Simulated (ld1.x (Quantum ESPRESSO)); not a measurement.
## PBE ultrasoft dataset for hydrogen, fully relativistic all-electron reference.

```
Element                 : hydrogen
Generator               : ld1.x (Quantum ESPRESSO) 7.5
Type                    : ultrasoft
Functional              : PBE
Relativity              : fully relativistic
Frozen core             : none
Valence charge          : 1
Reference configuration : 1s1
Partial waves           : 1s (bound): rcut 0.70, rcutus 0.90 bohr; 1s channel at 0.25 Ry: rcut 0.70, rcutus 0.90 bohr; 2p channel at -0.1 Ry: rcut 0.60, rcutus 0.80 bohr; 2p channel at 0.75 Ry: rcut 0.60, rcutus 0.80 bohr
Local potential         : all-electron potential smoothed inside 0.85 bohr (lloc = -1)
Core correction         : none
Augmentation charge     : PSQ, inside the norm-conserving radii
```

Open shells are filled in proportion to 2j + 1 (rel_dist='average').

Q: Estimate the cutoffs (Ry, on a coarse ladder) from which the occupation-weighted sum of valence levels, in a spherical-Bessel basis at the reference potential, stays within 10 and 1 mRy of its value at 400 Ry.

A: 21 Ry and 40 Ry.

Q: What does a ghost test show?

A: No extra level below or beside the all-electron valence levels (s, p1/2, p3/2, d, f tested).

Q: Is the overlap operator S = 1 + Σ q|β⟩⟨β| positive definite (Bessel basis up to 400 Ry)?

A: Yes: its lowest eigenvalue is 0.99 (s channel).

The calculation behind this took 1.7 s of wall time on one thread (processor not recorded).
